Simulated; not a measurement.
All-electron atom: the nitrogen ion N2+ in [He] 2s1.5 2p1 3d0.5 (fractional occupations, a model configuration).

All-electron calculation, Dirac Kohn-Sham, BLYP, spin-unpolarised, spherical densities, finite nucleus; open shells fill j = l - 1/2 first; Fermi nuclear charge, rms radius 2.5582 fm. Program: a radial shooting solver on a logarithmic mesh with Libxc functionals.

Energy parts (eV):
| part | energy |
|---|---|
| total | -1420.100 |
| kinetic | 1418.966 |
| electron-nucleus | -3156.006 |
| Hartree | 468.612 |
| exchange-correlation | -151.672 |

Orbitals (lengths in bohr, moments of r in powers of bohr; r(90%) holds 90 % of the orbital's charge):
orbital  occ.  eigenvalue (eV)    <r^2>    <r^4>  r(90%)
1s1/2       2        -432.5010  0.07101  0.01322   0.411
2s1/2     1.5         -53.6706    1.552    4.270    1.78
2p1/2       1         -42.4010    1.476    4.484    1.80
2p3/2       0         -42.3681    1.478    4.495    1.80
3s1/2       0         -15.3828    12.10    220.3    4.78
3p1/2       0         -12.7926    13.96    301.4    5.18
3p3/2       0         -12.7871    13.97    301.9    5.19
3d3/2     0.5         -10.0909    14.01    334.4    5.35
3d5/2       0         -10.0903    14.01    334.5    5.35

The highest occupied level is 3d3/2 at -10.091 eV. The configuration is held as typed, so some empty levels lie below it. The electron density at the nucleus is 212.6 e/bohr^3. The density falls to 0.001 e/bohr^3 at r = 3.43 bohr.

Time and hardware: the run behind this took 0.06 s of wall time on one thread (processor not recorded).
